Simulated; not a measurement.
Reaction (hydrogenolysis of a B–F bond): `FB(Cl)CCl` + H₂ → `ClBCCl` + H–F

Calculated with an electronic-structure code (gas phase, PBE0-D4/def2-TZVP geometries, no zero-point term in ΔE). CCSD(T)/CBS adds triple-zeta CCSD(T) − MP2 to the extrapolated MP2 energy (def2 sets, frozen cores). This one scheme is used for every species. One conformer a species, not always the lowest.

`FB(Cl)CCl`:

```xyz
7

F    -1.609    1.048   -0.120
B    -0.318    0.803   -0.074
Cl    0.781    2.104   -0.465
C     0.198   -0.632    0.295
Cl    0.218   -1.491   -1.281
H    -0.480   -1.175    0.952
H     1.210   -0.657    0.692
```

H₂:

Cartesian coordinates in Å:
```
H -0.215 0.080 -0.295
H 0.215 -0.080 0.295
```

`ClBCCl`:

```xyz
7

Cl    1.338    1.808   -0.245
B     0.644    0.233   -0.519
C    -0.340   -0.385    0.524
Cl   -1.859    0.062   -0.339
H     0.912   -0.329   -1.533
H    -0.324   -1.470    0.607
H    -0.370    0.081    1.506
```

H–F:

Cartesian coordinates in Å:
```
F 0.114 0.419 0.152
H -0.114 -0.419 -0.152
```

```csv
species,SCS-MP2/def2-QZVPP energy (Eh)
`FB(Cl)CCl`,-1083.35042
H₂,-1.17321
`ClBCCl`,-984.11624
H–F,-100.36288
```

(1) Work out ΔE.

(2) What do rigid-rotor, harmonic-oscillator terms from PBE0-D4/def2-TZVP frequencies (298.15 K, 1 bar) make of the CCSD(T)/CBS value? (An estimate is asked.)

Largest T1 diagnostic among the species: 0.011.

## Answers

(1) ΔE = (-984.11624) + (-100.36288) − (-1083.35042) − (-1.17321) = 0.04451 Eh = +1.21 eV. CCSD(T)/CBS gives +1.19 eV.

(2) The program gave: ΔZPE = +0.14 eV, ΔH = +1.31 eV, ΔS = 21 J/(mol·K), ΔG = +1.24 eV. Modes under 50 cm⁻¹ make the entropy rough.

At CCSD(T), def2-SVP lies +0.23 eV from the extrapolated value and def2-TZVPP +0.03 eV. Leaving LDA and LC-ωPBE aside and taking each functional with its dispersion term where it has one, the values, not all of them listed here, spread over 0.15 eV, from PBE-QIDH to B97M-V. LDA lies +0.06 eV from PBE without D4.

Wall times of runs on species here (2 to 7 atoms): CCSD(T)/def2-QZVPP single point (2 runs), 0.15 to 0.75 s each; PBE0-D4/def2-TZVPP single point (4 runs), 0.05 to 8.1 s each; LC-wPBE/def2-TZVPP single point (2 runs), 2.6 to 3.3 s each; PBE0-D4/def2-TZVP relaxation (4 runs), 0.15 to 40 s each; MP2/def2-QZVPP single point (2 runs), 15 to 22 s each; PBE0-D4/def2-TZVP vibrational analysis (4 runs), 0.15 s to 2.5 min each. They ran on 2 threads of Arm Neoverse V1 (where recorded). Some hosts were shared, and the program was a development build.
